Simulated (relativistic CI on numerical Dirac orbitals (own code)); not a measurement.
**Calculated levels, Rg⁷³⁺**

Method of calculation: Dirac-Coulomb-Breit CI, separate exchange-only KLI orbitals for each configuration, QED by a radiative potential, unscaled Slater integrals (own radial code, finite nucleus).

Configurations in the expansion (outside the closed core [Ar] 3d10): 4s2.4p6.4d2, 4s2.4p6.4d.4f, 4s2.4p5.4d3, 4s2.4p5.4d2.4f, 4s.4p6.4d3, 4s.4p6.4d2.4f, 4s2.4p6.4f.5s, 4s2.4p6.4d.5s, 4s2.4p6.4d.5p, 4s2.4p6.4f2, 4s2.4p5.4f3, 4s.4p6.4f3, 4s2.4p6.4f.5p, 4s2.4p5.4f2.5p, 4s.4p6.4f2.5p. Double excitations out of closed p, d and f shells are left out; levels of such configurations are missing from the list, as are those of other unlisted configurations, and high levels can miss mixing partners.

The lowest level is 4s2.4p6.4d2 3F_2, with 69 % of that term; Hund's rules for 4s2.4p6.4d2 give 3F with J = 2, in agreement.

```csv
No.,Configuration,Term,J,E (eV),%,Next component (%),Landé g
1,4s2.4p6.4d2,3F,2,0.000,69,26 1D,0.775
2,4s2.4p6.4d2,3P,0,16.872,64,36 1S,
3,4s2.4p6.4d2,3F,3,152.245,100,,1.070
4,4s2.4p6.4d2,3P,2,159.318,50,26 1D,1.159
5,4s2.4p6.4d2,1G,4,162.337,77,23 3F,1.044
6,4s2.4p6.4d2,3P,1,162.337,100,,1.489
7,4s2.4p5.4d3,3D°,2,307.179,28,16 5F°,1.073
8,4s2.4p6.4d2,3F,4,310.157,77,23 1G,1.180
9,4s2.4p5.4d3,3P°,1,313.050,24,23 3D°,1.035
10,4s2.4p5.4d3,3P°,0,313.594,52,40 5D°,
11,4s2.4p5.4d3,3F°,3,315.641,26,18 3G°,1.055
12,4s2.4p6.4d2,1D,2,316.280,48,45 3P,1.193
13,4s2.4p6.4d2,1S,0,333.195,64,36 3P,
14,4s2.4p5.4d3,5F°,3,451.045,36,23 3D°,1.252
15,4s2.4p5.4d3,5S°,2,455.889,23,23 3P°,1.440
16,4s2.4p5.4d3,5G°,4,456.149,30,24 3F°,1.174
17,4s2.4p5.4d3,5D°,2,460.885,37,29 3F°,1.141
18,4s2.4p5.4d3,5D°,1,460.965,40,33 3D°,1.019
19,4s2.4p5.4d3,3G°,5,462.725,34,33 3H°,1.125
20,4s2.4p5.4d3,5D°,0,463.047,42,38 3P°,
21,4s2.4p5.4d3,3H°,6,463.111,41,27 3I°,1.094
22,4s2.4p5.4d3,3F°,4,463.384,28,22 3H°,1.060
23,4s2.4p5.4d3,3G°,3,463.559,43,19 3F°,1.035
24,4s2.4p5.4d3,3G°,4,469.328,34,25 3F°,1.084
25,4s2.4p5.4d3,3D°,2,470.548,33,24 5D°,1.200
26,4s2.4p5.4d3,3S°,1,470.729,31,26 3P°,1.599
27,4s2.4p5.4d3,3G°,3,472.581,27,24 3F°,1.117
28,4s2.4p5.4d3,1H°,5,476.554,33,31 3G°,1.058
29,4s2.4p5.4d3,3G°,3,479.385,38,24 4s2.4p6.4d.4f 3G°,0.854
30,4s2.4p5.4d3,3F°,4,483.793,45,18 3G°,1.186
31,4s2.4p5.4d3,3F°,2,485.068,28,15 4s2.4p6.4d.4f 3F°,0.952
32,4s2.4p5.4d3,3P°,2,488.080,26,22 1D°,1.090
33,4s2.4p5.4d3,3D°,3,495.436,47,17 1F°,1.222
34,4s2.4p5.4d3,3D°,1,500.724,25,20 1P°,0.907
35,4s2.4p5.4d3,3D°,1,503.902,42,17 5F°,0.757
36,4s2.4p6.4d.4f,3H°,4,505.508,82,15 1G°,0.827
37,4s2.4p6.4d.4f,3F°,2,532.252,34,23 4s2.4p5.4d3 3F°,0.817
38,4s2.4p6.4d.4f,3G°,3,553.266,49,19 4s2.4p5.4d3 3G°,0.835
39,4s2.4p6.4d.4f,3G°,4,560.212,39,26 1G°,1.068
40,4s2.4p6.4d.4f,3D°,1,560.896,27,21 1P°,0.935
41,4s2.4p6.4d.4f,3F°,3,565.269,42,33 3D°,1.148
42,4s2.4p6.4d.4f,3H°,5,568.677,57,25 1H°,1.037
43,4s2.4p6.4d.4f,3P°,2,571.561,48,30 3D°,1.322
44,4s2.4p5.4d3,5F°,4,604.125,31,26 5D°,1.256
45,4s2.4p5.4d3,5G°,5,609.021,49,20 5F°,1.220
46,4s2.4p5.4d3,3D°,2,609.711,32,28 3F°,1.168
47,4s2.4p5.4d3,5G°,6,612.537,47,23 3I°,1.173
48,4s2.4p5.4d3,3P°,1,617.413,60,20 5D°,1.485
49,4s2.4p5.4d3,3I°,7,617.722,100,,1.130
50,4s2.4p5.4d3,3G°,4,617.792,27,26 3F°,1.199
51,4s2.4p5.4d3,3G°,3,618.117,24,24 1F°,1.135
52,4s2.4p5.4d3,3G°,5,618.823,37,31 3H°,1.148
53,4s2.4p5.4d3,3D°,2,620.437,30,17 5P°,1.376
54,4s2.4p5.4d3,3D°,3,623.065,36,28 5D°,1.270
55,4s2.4p5.4d3,3F°,4,625.887,32,22 1G°,1.142
56,4s2.4p5.4d3,3F°,3,627.013,39,27 3D°,1.259
57,4s2.4p5.4d3,3H°,6,627.591,69,24 1I°,1.104
58,4s2.4p5.4d3,3G°,5,627.954,58,18 1H°,1.114
59,4s2.4p5.4d3,3G°,4,628.041,31,20 1G°,1.101
60,4s2.4p5.4d3,3D°,1,628.115,55,16 1P°,0.804
61,4s2.4p5.4d3,3P°,0,629.759,76,20 5D°,
62,4s2.4p5.4d3,3F°,2,633.094,41,40 1D°,0.938
63,4s2.4p5.4d3,3F°,4,638.140,37,35 3G°,1.115
64,4s2.4p6.4d.4f,3F°,3,640.626,19,19 4s2.4p5.4d3 3G°,1.078
65,4s2.4p5.4d3,3D°,2,642.150,25,19 4s2.4p6.4d.4f 3D°,1.016
66,4s2.4p5.4d3,1H°,5,643.586,35,34 3G°,1.065
67,4s2.4p5.4d3,3F°,3,645.799,37,19 3G°,1.083
68,4s2.4p5.4d3,3D°,1,647.483,37,36 3P°,1.067
69,4s2.4p5.4d3,3D°,1,649.130,29,24 3P°,1.034
70,4s2.4p5.4d3,3P°,0,649.498,54,34 4s2.4p6.4d.4f 3P°,
```

Energies count from the lowest computed level; ° marks odd parity.

The mean weight of the leading LS term, summed over parents, in these 70 levels is 44 %, and that of the leading jj configuration (from the same eigenvectors) 92 %, so jj coupling describes them better and the LS labels are nominal.

At this charge energies of transitions that change n are usually good to better than 1 %, and those within a shell (Δn = 0) to a few per cent.

LS names give the leading component of a level, which can be under half, so a name can repeat, a term be missing and a line seem to break the LS rules.

The run behind this took 2.2 s (wall time) on one thread of Arm Neoverse N1. The host was shared with other jobs.
